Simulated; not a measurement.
Consider the redistribution: `[OH][SnH]([Cl])[Br]` + `C[SiH](F)[SiH2]F` → `[OH][SnH]([Cl])[SiH2]F` + `C[SiH](F)Br`.

Gas-phase electronic energies from the program, PBE0-D4/def2-TZVP geometries. CCSD(T)/CBS is the MP2 limit (def2-TZVPP, def2-QZVPP) plus CCSD(T) − MP2 in def2-TZVPP, frozen cores. Functionals use def2-TZVPP. def2 core potentials past Kr. For Br, Sn outer-core shells are correlated without core-valence functions, which leaves a few kJ/mol of doubt a bond. Scalar relativity is left out up to krypton. Each species was taken in one conformer, which may not be the lowest.

CCSD(T)/CBS gives -35.2 kJ/mol.

Q: Another level gave -32.4 kJ/mol. Which?
A. ωB97X-V/def2-TZVPP
B. SCS-MP2/def2-TZVPP
C. MP2/def2-TZVPP
D. HF/def2-TZVPP

A: A. ωB97X-V -32.4, MP2/def2-TZVPP -42.0, HF/def2-TZVPP -27.4, SCS-MP2/def2-TZVPP -37.9 kJ/mol.

Largest T1 diagnostic among the species: 0.013.

In def2-TZVPP, CCSD(T) changes the Hartree–Fock value by −8.6 kJ/mol (the triples alone add −0.2 kJ/mol) and MP2 changes it by −14.6 kJ/mol.

CCSD(T)/CBS has its own doubt, a few kJ/mol and more with outer-core shells, so smaller differences from it don't rank the levels.

Wall times of runs on species here (6 to 11 atoms): PBE0-D4/def2-TZVPP single point (4 runs), 2.6 to 3.3 s each; CCSD(T)/def2-TZVPP single point (4 runs), 61 s to 4.5 min each. They ran on 4 threads of various Arm Neoverse and Intel Xeon processors. The hosts were shared, and the program was a development build.
